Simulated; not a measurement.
Gd2+, 62 electrons, occupied as [Kr] 4d10 4f7 5s1.5 5p6 5d1 5f0.5 (fractional occupations, a model configuration). Calculated with a radial shooting solver on a logarithmic mesh with Libxc functionals: scalar-relativistic Kohn-Sham, r2SCAN, spin-unpolarised, spherical densities, finite nucleus; meta-GGA in the generalised Kohn-Sham scheme; Fermi nuclear charge, rms radius 5.1569 fm.

Normalised radial functions P(r) = r R(r), r in bohr:

r              5d       6s       5f
0.001754   0.0000   0.0263   0.0000
0.002058   0.0000   0.0296   0.0000
0.002415   0.0000   0.0333   0.0000
0.002857   0.0000   0.0374   0.0000
0.003352   0.0001   0.0415   0.0000
0.003934   0.0001   0.0457   0.0000
0.004617   0.0002   0.0500   0.0000
0.005418   0.0003   0.0540   0.0000
0.006358   0.0004   0.0577   0.0000
0.007521   0.0006   0.0608   0.0000
0.008826   0.0010   0.0625   0.0000
0.01036    0.0015   0.0626   0.0000
0.01215    0.0022   0.0605   0.0000
0.01426    0.0034   0.0555   0.0000
0.01687    0.0053   0.0466   0.0000
0.0198     0.0079   0.0341   0.0000
0.02324    0.0117   0.0174   0.0001
0.02727    0.0173  -0.0033   0.0001
0.032      0.0251  -0.0270   0.0002
0.03785    0.0365  -0.0531   0.0003
0.04442    0.0511  -0.0762   0.0005
0.05213    0.0701  -0.0933   0.0009
0.06117    0.0937  -0.0998   0.0015
0.07178    0.1214  -0.0914   0.0025
0.08492    0.1532  -0.0633   0.0041
0.09965    0.1826  -0.0187   0.0065
0.1169     0.2058   0.0375   0.0099
0.1372     0.2158   0.0939   0.0146
0.161      0.2046   0.1345   0.0211
0.189      0.1651   0.1429   0.0293
0.2236     0.0896   0.1051   0.0398
0.2623    -0.0110   0.0267   0.0511
0.3079    -0.1266  -0.0744   0.0628
0.3613    -0.2360  -0.1658   0.0735
0.424     -0.3126  -0.2103   0.0818
0.5015    -0.3307  -0.1779   0.0861
0.5886    -0.2733  -0.0705   0.0845
0.6907    -0.1454   0.0824   0.0769
0.8105     0.0355   0.2316   0.0635
0.9512     0.2420   0.3250   0.0448
1.125      0.4511   0.3217   0.0199
1.32       0.6106   0.2113  -0.0083
1.549      0.7095   0.0177  -0.0408
1.818      0.7381  -0.2134  -0.0781
2.134      0.6992  -0.4261  -0.1205
2.524      0.6033  -0.5818  -0.1728
2.962      0.4823  -0.6417  -0.2319
3.476      0.3524  -0.6070  -0.2959
4.079      0.2327  -0.4985  -0.3575
4.787      0.1373  -0.3565  -0.4081
5.618      0.0710  -0.2196  -0.4334
6.645      0.0300  -0.1099  -0.4183
7.798      0.0108  -0.0464  -0.3584
9.152      0.0031  -0.0155  -0.2650
10.74      0.0007  -0.0039  -0.1648
12.6       0.0001  -0.0007  -0.0841
14.91      0.0000  -0.0001  -0.0327
17.5       0.0000  0.0000  -0.0103
20.53      0.0000  0.0000  -0.0024

5d: eigenvalue -17.946 eV, 2 radial nodes at r = 0.258, 0.787 bohr, <r> = 2.21 bohr, 90 % of the charge inside 3.38 bohr. 6s (empty): eigenvalue -16.217 eV, 5 radial nodes at r = 0.0266, 0.105, 0.274, 0.636, 1.57 bohr, <r> = 3.35 bohr, 90 % of the charge inside 4.82 bohr. 5f: eigenvalue -5.392 eV, 1 radial node at r = 1.26 bohr, <r> = 6.40 bohr, 90 % of the charge inside 9.30 bohr.

The calculation behind this needed 0.22 s of wall time on one thread (processor not recorded).
